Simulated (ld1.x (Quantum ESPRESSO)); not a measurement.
# Building the TM potential for Fm (Z = 100) (LDA (PZ), scalar-relativistic).

Fm (Z = 100), norm-conserving Troullier–Martins (Kleinman–Bylander form), made with ld1.x (Quantum ESPRESSO) 7.5 (LDA (PZ), scalar-relativistic). Core [Xe] 4f14 5d10 6s2, reference 5f12 6p6 6d0 7s2 7p0. Waves: 7s (bound): rc 2.30 bohr; 6p (bound): rc 1.65 bohr; 5f (bound): rc 1.88 bohr; 6d (bound, empty): rc 0.70 bohr. Local part: the d channel. Core correction: Bessel-smoothed model core, default radius (core density twice the valence density).

All-electron outer shells of the reference configuration (LDA (PZ), scalar-relativistic, ld1.x):

| shell | level (eV) | outermost node (bohr) | outermost maximum (bohr) |
| --- | --- | --- | --- |
| 5d | -136.50 | 0.37 | 0.68 |
| 6s | -60.35 | 0.66 | 1.14 |
| 6p | -25.13 | 0.76 | 1.39 |
| 5f | -5.13 | 0.37 | 0.82 |
| 7s | -4.26 | 1.50 | 3.14 |
| 7p | -0.89 | 1.99 | 4.99 |
| 6d | -0.67 | 0.91 | 2.42 |

(1) Estimate the cutoffs (Ry, on a coarse ladder) from which the occupation-weighted sum of valence levels, in a spherical-Bessel basis at the reference potential, stays within 10 and 1 mRy of its value at 400 Ry.

(2) What does a ghost test show?

(3) Which valence shell sets the plane-wave cutoff?

## Answers

(1) 110 Ry and 180 Ry.

(2) Ghost states, extra bound levels that the all-electron valence spectrum of the same l lacks: s at -256.6 eV, d at -137.9 eV, p at -75.1 eV, s at -63.8 eV. A true bound ghost makes a file unfit for plane-wave use.

(3) 5f: its level needs 110 Ry to come within 1 mRy, against 70 Ry for 6p.

Its largest configuration-test error is -152 meV (5f13 6p6 6d0 7s0 7p0). 1 of 9 tests not solved or not reliable. Not counted: 5f11 6p6 6d1 7s2 7p0 (solver errors, printed error -3.3 eV).

Cost: the calculation behind this took 3 s of wall time on one thread (processor not recorded).
